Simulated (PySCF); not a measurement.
# A survey of ³¹P NMR shifts

Computed data (PySCF 2.14.0 with density-fitted response routines): GFN2-xTB geometry, PBE0/pcSseg-1 with gauge-including orbitals. Averaged over atoms made equivalent by symmetry, fast rotation or ring inversion, no solvent, relativity neglected, one computed conformer.

Shieldings were converted by a linear fit to measured shifts: ³¹P: δ = 270.09 − 0.828σ (rms 18.1 ppm, 64 shifts vs H3PO4, solution or neat liquid). Occasional misses reach two or three times the rms, and more in compound classes unlike the fitted ones.

Question: Give the ³¹P shifts of `[SiH3]N[Si@@H]([SiH3])[SiH2]P`.

Answer: 
```
                     compound                   environment  δ (ppm)
[SiH3]N[Si@@H]([SiH3])[SiH2]P  phosphorus bonded to Si, 2 H   -258.8
```

Question: Match the shifts 116.3, 23.3, -74.2, -247.3 ppm to `N=[P@]12CC[C@H](CC1)C2`, `N[Si]([SiH3])([SiH3])[SiH2]P`, `CCc1cocp1`, `C#C[P@@]1(=O)C[C@@H]1C`.

Answer: 116.3: CCc1cocp1 (phosphorus bonded to 2 C, in a 5-membered ring); 23.3: N=[P@]12CC[C@H](CC1)C2 (phosphorus bonded to 3 C, N, in a 5-membered ring); -74.2: C#C[P@@]1(=O)C[C@@H]1C (phosphorus bonded to 3 C, O, in a 3-membered ring); -247.3: N[Si]([SiH3])([SiH3])[SiH2]P (phosphorus bonded to Si, 2 H).

Cost: 5 timed runs behind this (PBE0/pcSseg-1 NMR shielding; inputs of 14 to 20 atoms) took 19 to 63 s of wall time each (median 34 s), on one thread of Arm Neoverse N1 or Arm Neoverse V2. The hosts were shared with other jobs, which can slow a run.
